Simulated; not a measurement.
## Nudged elastic band run: CH5BN2O

Input file:

```yaml
crystal:
  periodic: [false, false, false]
  atoms:
    - { symbol: "N", position_ang: [-0.117225, 1.075651, 1.541512] }
    - { symbol: B, position_ang: [-0.503944, 0.201023, 0.518347] }
    - { symbol: "N", position_ang: [0.451925, -0.209279, -0.487534] }
    - { symbol: C, position_ang: [0.197958, -1.062964, -1.536671] }
    - { symbol: O, position_ang: [-0.859, -1.598169, -1.773468] }
    - { symbol: H, position_ang: [0.805815, 1.466991, 1.655852] }
    - { symbol: H, position_ang: [-0.768117, 1.372833, 2.249955] }
    - { symbol: H, position_ang: [-1.620634, -0.210015, 0.468895] }
    - { symbol: H, position_ang: [1.403648, 0.134925, -0.46025] }
    - { symbol: H, position_ang: [1.092575, -1.222095, -2.173638] }
basis:
  gaussian: { orbitals: "6-31G*" }
hamiltonian:
  xc: pbe0
  dispersion: d4
neb:
  order_check: false
  images: 7
  f_tol: 0.05
  max_iterations: 60
  initial_path: idpp
  final_atoms:
    - { symbol: "N", position_ang: [-0.11720928, 1.0760742, 1.54150753] }
    - { symbol: B, position_ang: [-0.50378002, 0.20023179, 0.51927886] }
    - { symbol: "N", position_ang: [0.45174974, -0.20955846, -0.48722653] }
    - { symbol: C, position_ang: [0.19771281, -1.06245901, -1.53708265] }
    - { symbol: O, position_ang: [-0.85950681, -1.59666005, -1.77531272] }
    - { symbol: H, position_ang: [-0.76779227, 1.37248428, 2.25050877] }
    - { symbol: H, position_ang: [0.80521079, 1.46948341, 1.65377362] }
    - { symbol: H, position_ang: [-1.61979475, -0.21282358, 0.47091949] }
    - { symbol: H, position_ang: [1.40364717, 0.13422059, -0.45983912] }
    - { symbol: H, position_ang: [1.09276362, -1.22209217, -2.17352725] }
```

Command:

```bash
$ dft run input.yaml --threads 1 --pin off --max-ram 2048MiB --backend cpu --events-out ev --progress --plain --runs-dir out
```

Output, in part (warnings, iteration lines, the closing report on the highest movable image, with atoms numbered from 0):

```
NEB end point (image 0): max|allowed force component| = 6.561e-3 eV/Å (the criterion of neb.relax_end_points is 1.000e-2)
NEB end point (image 8): max|allowed force component| = 7.706e-3 eV/Å (the criterion of neb.relax_end_points is 1.000e-2)
NEB iter   1: max|band force component| = 1.889e0 eV/Å  barrier→ = 1.1534 eV  barrier← = 1.1534 eV  Δτ_max = 0.1597 Å  (238 SCF iters)
NEB iter   2: max|band force component| = 1.102e0 eV/Å  barrier→ = 1.0401 eV  barrier← = 1.0401 eV  Δτ_max = 0.1991 Å  (211 SCF iters)
NEB iter   3: max|band force component| = 1.852e0 eV/Å  barrier→ = 0.9652 eV  barrier← = 0.9652 eV  Δτ_max = 0.0998 Å  (224 SCF iters)
NEB iter   4: max|band force component| = 9.201e-1 eV/Å  barrier→ = 0.8857 eV  barrier← = 0.8857 eV  Δτ_max = 0.0573 Å  (206 SCF iters)
NEB iter   5: max|band force component| = 5.605e-1 eV/Å  barrier→ = 0.8186 eV  barrier← = 0.8186 eV  Δτ_max = 0.0482 Å  (213 SCF iters)
NEB iter   6: max|band force component| = 4.018e-1 eV/Å  barrier→ = 0.8014 eV  barrier← = 0.8014 eV  CI = image 4  Δτ_max = 0.0647 Å  (212 SCF iters)
NEB iter   7: max|band force component| = 1.261e-1 eV/Å  barrier→ = 0.8006 eV  barrier← = 0.8006 eV  CI = image 4  Δτ_max = 0.0090 Å  (212 SCF iters)
NEB iter   8: max|band force component| = 5.504e-2 eV/Å  barrier→ = 0.8004 eV  barrier← = 0.8004 eV  CI = image 4  Δτ_max = 0.0061 Å  (171 SCF iters)
NEB iter   9: max|band force component| = 1.578e-2 eV/Å  barrier→ = 0.8003 eV  barrier← = 0.8003 eV  CI = image 4  Δτ_max = 0.0000 Å  (361 SCF iters)
Total energy: -6815.29434789 eV, -250.4574477124 hartree
Atom 0 at     0.265669     1.039447     1.571087 Å, force     0.000501     0.003001     0.010125 eV/Å
Atom 1 at    -0.310727     0.062433     0.632897 Å, force    -0.004321    -0.000325    -0.007614 eV/Å
Atom 2 at     0.351786    -0.054275    -0.621302 Å, force    -0.002663     0.009357     0.009195 eV/Å
Atom 3 at     0.026310    -0.881324    -1.685255 Å, force     0.001811    -0.004419    -0.002626 eV/Å
Atom 4 at    -0.893313    -1.660270    -1.708010 Å, force    -0.001113    -0.000406    -0.001928 eV/Å
Atom 5 at     0.493680     0.570526     2.447636 Å, force     0.001150     0.000794    -0.004470 eV/Å
Atom 6 at    -0.453563     1.710147     1.841479 Å, force     0.002302    -0.003323    -0.001572 eV/Å
Atom 7 at    -1.271609    -0.625426     0.832489 Å, force    -0.000739    -0.001874     0.002495 eV/Å
Atom 8 at     1.159662     0.542775    -0.763553 Å, force     0.002182    -0.001136    -0.003672 eV/Å
Atom 9 at     0.715105    -0.755133    -2.544467 Å, force     0.000890    -0.001670     0.000067 eV/Å
Dipole moment:     0.349508     0.421597     0.244121 e Å
```

The run converged. A vibrational analysis at the climbing image gives one clearly imaginary mode, 474i cm⁻¹: a first-order saddle point.

Final band (atoms are numbered from 1 in the order of the input):

```
image  path coordinate (Å)  energy (eV)  dihedral H7–N1–B2–N3 (°)
    0                 0.00         0.00                       180
    1                 0.48         0.05                       171
    2                 0.97         0.33                       160
    3                 1.45         0.67                       146
    4                 1.94         0.80                       124
    5                 2.42         0.67                        94
    6                 2.91         0.33                        58
    7                 3.40         0.05                        18
    8                 3.88         0.00                         0
```

Run time: 2.3 min on 1 thread of Intel(R) Xeon(R) 6975P-C (Granite Rapids), with other jobs on the host, peak memory 0.2 GiB.
